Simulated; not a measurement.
Po31+, configuration [Kr] 4d10 4f7. All-electron calculation, scalar-relativistic Kohn-Sham, PBE, spin-polarised, spherical densities, point nucleus; open shells are filled with parallel spins first (spin-orbit coupling, left out, can overturn this in heavy ions). Program: a radial shooting solver on a logarithmic mesh with Libxc functionals.

Local quantities along the radius. ELF = 1/(1 + alpha^2) is the electron localisation function; alpha = (tau - tau_W)/tau_unif compares the Pauli kinetic energy density with that of the uniform gas (summed over spins); 4 pi r^2 rho is in e/bohr. tau is taken from the large components.

| r (bohr) | ELF | alpha | 4 pi r^2 rho |
|---|---|---|---|
| 0.001237 | 0.999 | 0.02364 | 18.82 |
| 0.001572 | 0.999 | 0.02631 | 25.95 |
| 0.002015 | 0.999 | 0.03027 | 35.59 |
| 0.002562 | 0.999 | 0.03594 | 47.34 |
| 0.003256 | 0.998 | 0.04452 | 61.41 |
| 0.004173 | 0.997 | 0.05869 | 77.71 |
| 0.005305 | 0.993 | 0.08177 | 93.70 |
| 0.006744 | 0.985 | 0.1228 | 107.5 |
| 0.008642 | 0.960 | 0.2043 | 116.5 |
| 0.01099 | 0.883 | 0.3634 | 117.8 |
| 0.01408 | 0.679 | 0.6868 | 112.1 |
| 0.0179 | 0.427 | 1.158 | 105.4 |
| 0.02275 | 0.334 | 1.413 | 106.4 |
| 0.02916 | 0.454 | 1.097 | 122.3 |
| 0.03706 | 0.660 | 0.7182 | 146.4 |
| 0.04712 | 0.742 | 0.5904 | 160.4 |
| 0.06038 | 0.624 | 0.7757 | 149.5 |
| 0.07676 | 0.389 | 1.252 | 129.3 |
| 0.09758 | 0.407 | 1.206 | 130.5 |
| 0.125 | 0.656 | 0.7245 | 148.3 |
| 0.159 | 0.700 | 0.6540 | 135.8 |
| 0.2021 | 0.402 | 1.220 | 93.36 |
| 0.259 | 0.331 | 1.421 | 77.32 |
| 0.3292 | 0.677 | 0.6909 | 88.00 |
| 0.4185 | 0.756 | 0.5683 | 71.36 |
| 0.5363 | 0.566 | 0.8749 | 31.04 |
| 0.6817 | 0.168 | 2.228 | 7.065 |
| 0.8667 | 0.011 | 9.422 | 0.7572 |
| 1.111 | 0.000 | 75.30 | 0.02925 |

On this mesh the ELF has minima near r = 0.023, 0.087, 0.23 bohr, which separate the shells, and maxima near 0.047 (0.74), 0.14 (0.72), 0.42 (0.76).

Cost: the run behind this needed 0.29 s (wall time) on one thread of Arm Neoverse N1. The host was shared with other jobs.
